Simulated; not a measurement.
Geometry (Å), basis def2-TZVP:
```xyz
2

Cs    -0.64676    -0.55026    -0.86965
F      0.62476     0.50182     0.82925
```

Output of a run of the program:

```
WARN dft: RAYON_NUM_THREADS=1 ignored (pool sized by the plan → 1); use --threads N
Functional definition: B3LYP
integrals: 0.01 GiB planned
474 factors; their error is unknown
mean field: 0.17 GiB planned
mean field evaluation 1: about -3262.3391 eV, gradient 1.1e1 eV
mean field evaluation 2: about -3262.1430 eV, gradient 1.4e1 eV
mean field evaluation 4: about -3262.7373 eV, gradient 2.6e-1 eV
mean field evaluation 8: about -3262.7495 eV, gradient 4.5e-2 eV
mean field evaluation 16: about -3262.7496 eV, gradient 5.3e-5 eV
mean field -3262.74955263 eV, -119.9038344882 hartree, gradient 1.2e-5 eV, S^2 2.002572; 3 other end points of the search recorded, 0 dependent functions left out
the calculation of the forces begins
reference -3262.74973911 eV, -119.9038413410 hartree; 10, 8 occupied and 50, 52 virtual orbitals, 474 factors
relax step   1: F+E_penalty+E_count = -3262.77025067 eV  Δ(F+E_penalty+E_count) = +0.000e0 eV  max|allowed force component| = 8.349e-1 eV/Å  Δτ_max = 0.0000 Å  (67 SCF iters, accepted)
these checks for a lower state are left out or cut short: starts, cluster_reference, orbital_swaps, neighbouring_geometries, increment
integrals: 0.01 GiB planned
474 factors; their error is unknown
mean field: 0.17 GiB planned
mean field evaluation 32: about -3262.9372 eV, gradient 3.2e-1 eV
mean field -3262.95122703 eV, -119.9112458854 hartree, gradient 5.4e-6 eV, S^2 2.001986; 0 other end points of the search recorded, 0 dependent functions left out
the calculation of the forces begins
reference -3262.95141998 eV, -119.9112529765 hartree; 10, 8 occupied and 50, 52 virtual orbitals, 474 factors
relax step   2: F+E_penalty+E_count = -3262.97155358 eV  Δ(F+E_penalty+E_count) = -2.013e-1 eV  max|allowed force component| = 2.971e-1 eV/Å  Δτ_max = 0.1413 Å  (49 SCF iters, accepted)
these checks for a lower state are left out or cut short: starts, cluster_reference, orbital_swaps, neighbouring_geometries, increment
integrals: 0.01 GiB planned
474 factors; their error is unknown
mean field: 0.17 GiB planned
mean field evaluation 64: about -3263.0144 eV, gradient 1.8e0 eV
mean field evaluation 96: about -3263.0214 eV, gradient 5.3e-9 eV
mean field -3263.02138753 eV, -119.9138242363 hartree, gradient 1.4e-10 eV, S^2 2.001638; 1 other end points of the search recorded, 0 dependent functions left out
the calculation of the forces begins
reference -3263.02158036 eV, -119.9138313229 hartree; 10, 8 occupied and 50, 52 virtual orbitals, 474 factors
relax step   3: F+E_penalty+E_count = -3263.04129094 eV  Δ(F+E_penalty+E_count) = -6.974e-2 eV  max|allowed force component| = 4.274e-1 eV/Å  Δτ_max = 0.1023 Å  (270 SCF iters, accepted)
these checks for a lower state are left out or cut short: starts, cluster_reference, orbital_swaps, neighbouring_geometries, increment
integrals: 0.01 GiB planned
474 factors; their error is unknown
mean field: 0.17 GiB planned
mean field evaluation 128: about -3263.1049 eV, gradient 8.5e-8 eV
mean field -3263.10493592 eV, -119.9168945831 hartree, gradient 1.9e-8 eV, S^2 2.001645; 0 other end points of the search recorded, 0 dependent functions left out
the calculation of the forces begins
reference -3263.10513352 eV, -119.9169018448 hartree; 10, 8 occupied and 50, 52 virtual orbitals, 474 factors
relax step   4: F+E_penalty+E_count = -3263.12433777 eV  Δ(F+E_penalty+E_count) = -8.305e-2 eV  max|allowed force component| = 2.061e-1 eV/Å  Δτ_max = 0.0975 Å  (99 SCF iters, accepted)
these checks for a lower state are left out or cut short: starts, cluster_reference, orbital_swaps, neighbouring_geometries, increment
integrals: 0.01 GiB planned
474 factors; their error is unknown
mean field: 0.17 GiB planned
mean field -3263.14308434 eV, -119.9182965116 hartree, gradient 1.4e-6 eV, S^2 2.001649; 0 other end points of the search recorded, 0 dependent functions left out
the calculation of the forces begins
reference -3263.14328659 eV, -119.9183039443 hartree; 10, 8 occupied and 50, 52 virtual orbitals, 474 factors
relax step   5: F+E_penalty+E_count = -3263.16214557 eV  Δ(F+E_penalty+E_count) = -3.781e-2 eV  max|allowed force component| = 1.050e-1 eV/Å  Δτ_max = 0.0908 Å  (44 SCF iters, accepted)
these checks for a lower state are left out or cut short: starts, cluster_reference, orbital_swaps, neighbouring_geometries, increment
integrals: 0.01 GiB planned
474 factors; their error is unknown
mean field: 0.17 GiB planned
mean field evaluation 160: about -3263.1742 eV, gradient 1.5e-4 eV
mean field -3263.17424604 eV, -119.9194416832 hartree, gradient 7.9e-6 eV, S^2 2.001648; 0 other end points of the search recorded, 0 dependent functions left out
the calculation of the forces begins
reference -3263.17445935 eV, -119.9194495218 hartree; 10, 8 occupied and 50, 52 virtual orbitals, 474 factors
relax step   6: F+E_penalty+E_count = -3263.20106183 eV  Δ(F+E_penalty+E_count) = -3.892e-2 eV  max|allowed force component| = 5.869e-2 eV/Å  Δτ_max = 0.2000 Å  (42 SCF iters, accepted)
these checks for a lower state are left out or cut short: starts, cluster_reference, orbital_swaps, neighbouring_geometries, increment
integrals: 0.01 GiB planned
474 factors; their error is unknown
mean field: 0.17 GiB planned
mean field -3263.18270112 eV, -119.9197524013 hartree, gradient 9.9e-6 eV, S^2 2.001638; 0 other end points of the search recorded, 0 dependent functions left out
the calculation of the forces begins
reference -3263.18292321 eV, -119.9197605630 hartree; 10, 8 occupied and 50, 52 virtual orbitals, 474 factors
relax step   7: F+E_penalty+E_count = -3263.21402172 eV  Δ(F+E_penalty+E_count) = -1.296e-2 eV  max|allowed force component| = 3.338e-3 eV/Å  Δτ_max = 0.1950 Å  (44 SCF iters, accepted)
these checks for a lower state are left out or cut short: starts, cluster_reference, orbital_swaps, neighbouring_geometries, increment
integrals: 0.01 GiB planned
474 factors; their error is unknown
mean field: 0.17 GiB planned
mean field -3263.18244212 eV, -119.9197428832 hartree, gradient 9.0e-6 eV, S^2 2.001638; 0 other end points of the search recorded, 0 dependent functions left out
the calculation of the forces begins
reference -3263.18266383 eV, -119.9197510310 hartree; 10, 8 occupied and 50, 52 virtual orbitals, 474 factors
relax step   8: F+E_penalty+E_count = -3263.21409860 eV  Δ(F+E_penalty+E_count) = -7.688e-5 eV  max|allowed force component| = 1.886e-3 eV/Å  Δτ_max = 0.0105 Å  (37 SCF iters, accepted)
these checks for a lower state are left out or cut short: starts, cluster_reference, orbital_swaps, neighbouring_geometries, increment
integrals: 0.01 GiB planned
474 factors; their error is unknown
mean field: 0.17 GiB planned
mean field evaluation 192: about -3263.1821 eV, gradient 4.1e-5 eV
mean field -3263.18208389 eV, -119.9197297186 hartree, gradient 1.4e-6 eV, S^2 2.001639; 0 other end points of the search recorded, 0 dependent functions left out
the calculation of the forces begins
reference -3263.18230509 eV, -119.9197378476 hartree; 10, 8 occupied and 50, 52 virtual orbitals, 474 factors
relax step   9: F+E_penalty+E_count = -3263.21413006 eV  Δ(F+E_penalty+E_count) = -3.146e-5 eV  max|allowed force component| = 2.921e-4 eV/Å  Δτ_max = 0.0136 Å  (39 SCF iters, accepted)
integrals: 0.01 GiB planned
474 factors; their error is unknown
mean field: 0.17 GiB planned
mean field evaluation 224: about -3263.1685 eV, gradient 1.1e-1 eV
mean field -3263.18208389 eV, -119.9197297186 hartree, gradient 1.4e-6 eV, S^2 2.001639; 7 other end points of the search recorded, 0 dependent functions left out
the calculation of the forces begins
reference -3263.18230509 eV, -119.9197378476 hartree; 10, 8 occupied and 50, 52 virtual orbitals, 474 factors
Total energy: -3263.21435126 eV, -119.9209155228 hartree
Atom 0 at    -1.077676    -0.906803    -1.445394 Å, force    -0.000219    -0.000181    -0.000292 eV/Å
Atom 1 at     1.055667     0.858364     1.404995 Å, force     0.000219     0.000181     0.000292 eV/Å
Dipole moment:     0.052208     0.043198     0.069756 e Å
```

Q: Write an input that produces this run.

A: The run is of triplet CsF (S^2 ≈ 2; 10 and 8 occupied orbitals), an excited state; the molecule's ground state is the ionic closed-shell singlet. The input is not unique; one that fits is 
Input:
```yaml
crystal:
  periodic: [false, false, false]
  atoms:
    - {symbol: Cs, position_ang: [-0.64676450, -0.55025877, -0.86964749]}
    - {symbol: F, position_ang: [0.62475542, 0.50181988, 0.82924800]}
basis:
  gaussian:
    orbitals: def2-TZVP
hamiltonian:
  xc: b3lyp
  dispersion: d3bj
magnetization: {spin_polarized: true, initial_magnetization: 2}
relax: {f_tol: 0.002, max_steps: 150}
```
